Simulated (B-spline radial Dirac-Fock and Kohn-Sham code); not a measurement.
Method: multi-electron Dirac-Fock with separately optimised hole states, Breit and Lamb-shift corrections added in first order. Computed with an atomic code on a B-spline grid. Correlation and solid-state effects are left out.

**Question.** An atom or ion in its tabulated ground configuration has these computed binding energies (the last is its least bound level). Which is it?

```csv
level,binding energy (eV)
1s,74030.0
2p1/2,12548.5
2p3/2,11034.5
4p1/2,711.8
5s,239.5
4f5/2,208.0
5p,191.5
```

**Answer.** Os⁹⁺: Z = 76 with 67 electrons, [Kr] 4d10 4f14 5s2 5p5. The hydrogen-like estimate √(E/Ry) = 73.8 for the K level lies 2.2 below Z (screening lowers it, relativity raises it); the outermost level, at 191.5 eV, points to the charge.

**Question.** An atom or ion in its tabulated ground configuration has these computed binding energies (the last is its least bound level). Which is it?

```
level  binding energy (eV)
   1s              57262.9
2p1/2              10536.3
2p3/2               9685.5
   3s               3660.9
3p3/2               3266.4
3d3/2               2928.7
   4s               1719.6
```

**Answer.** Ho³⁷⁺: Z = 67 with 30 electrons, [Ar] 3d10 4s2. The hydrogen-like estimate √(E/Ry) = 64.9 for the K level lies 2.1 below Z (screening lowers it, relativity raises it); the outermost level, at 1719.6 eV, points to the charge.

**Question.** An atom or ion in its tabulated ground configuration has these computed binding energies (the last is its least bound level). Which is it?

```csv
level,binding energy (eV)
N2,1581.1
N4,1041.7
N5,993.8
N6,626.6
N7,614.4
O1,540.9
"O6,7",169.3
```

**Answer.** Pu¹¹⁺: Z = 94 with 83 electrons, [Xe] 4f14 5d10 5f1 6s2 6p2.

**Question.** An atom or ion in its tabulated ground configuration has these computed binding energies (the last is its least bound level). Which is it?

```tsv
level	binding energy (eV)
1s	142935.9
2s	33682.4
2p1/2	32854.9
3s	13391.9
3p	12130.6
```

**Answer.** Cf⁸²⁺: Z = 98 with 16 electrons, [Ne] 3s2 3p4. The hydrogen-like estimate √(E/Ry) = 102.5 for the K level lies 4.5 above Z (screening lowers it, relativity raises it); the outermost level, at 12130.6 eV, points to the charge.

**Question.** An atom or ion in its tabulated ground configuration has these computed binding energies (the last is its least bound level). Which is it?

```csv
level,binding energy (eV)
2s,6533.5
2p1/2,6153.9
2p3/2,5745.7
4s,519.6
4p1/2,457.3
4p3/2,438.9
4d,335.4
```

**Answer.** La¹³⁺: Z = 57 with 44 electrons, [Kr] 4d8.
